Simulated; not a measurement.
Someone proposes this structure and relaxes it. C2H9NSi2, drawn as C[SiH2]/C=N/[SiH3].

```xyz
14

Si    -1.2702    -0.8424    -0.1127
C      0.3389     0.0424     0.0223
N      1.4316    -0.6299     0.0601
Si     3.0152     0.1697     0.1900
C     -2.6641     0.3986    -0.1446
H     -1.4364    -1.7350     1.0438
H     -1.2912    -1.6336    -1.3517
H      0.3420     1.1283     0.0685
H      3.0663     0.9579     1.4304
H      3.2114     1.0593    -0.9645
H      4.0765    -0.8476     0.2112
H     -2.6485     0.9960     0.7900
H     -3.6326    -0.1362    -0.2260
H     -2.5390     1.0725    -1.0169
```
Charge 0, spin multiplicity 1.

### Question
Where does a relaxation with PBE0/def2-TZVP, restricted take it?

### Answer
After 10 energy evaluations the energy has fallen by 2.26 kcal/mol and the intended bonds are there. The end point (Cs): saddle of order 1 or more (183i, 34i cm⁻¹; values under 40i may be noise). The lowest imaginary mode moves mainly H9, H10, H11, H8. The symmetry of the start probably held the run here.
Pushed off the saddle, the structure relaxes by a further 2.33 kcal/mol and now the bonds are those of the previous point (now against before: another conformation, C–Si–C–N torsions 111° against 180°). The end point (C1): minimum.

Final geometry:
```xyz
14

Si    -1.3407    -0.9175     0.0625
C      0.3606    -0.1688     0.4551
N      1.3535    -0.3383    -0.3144
Si     2.9412     0.3323    -0.0370
C     -2.5550     0.4459    -0.3528
H     -1.8046    -1.6440     1.2795
H     -1.1850    -1.8731    -1.0620
H      0.4510     0.4382     1.3810
H      3.0006     1.1395     1.2203
H      3.2857     1.1924    -1.1968
H      3.9086    -0.7904     0.0449
H     -2.6431     1.1584     0.4707
H     -3.5465     0.0289    -0.5443
H     -2.2363     0.9900    -1.2444
```

Another start of this set ends 17.2 kcal/mol lower at this level (CC[Si@H]1N[SiH2]1; C1). Bonds are judged by distance (1.2 times the sum of covalent radii, 1.32 for bridging hydrogen, 1.5 where pieces are held stiffly; atoms across a flat four-ring of two O, N, S or halogen bridges, and doubly bridged s-block atoms, are not joined).
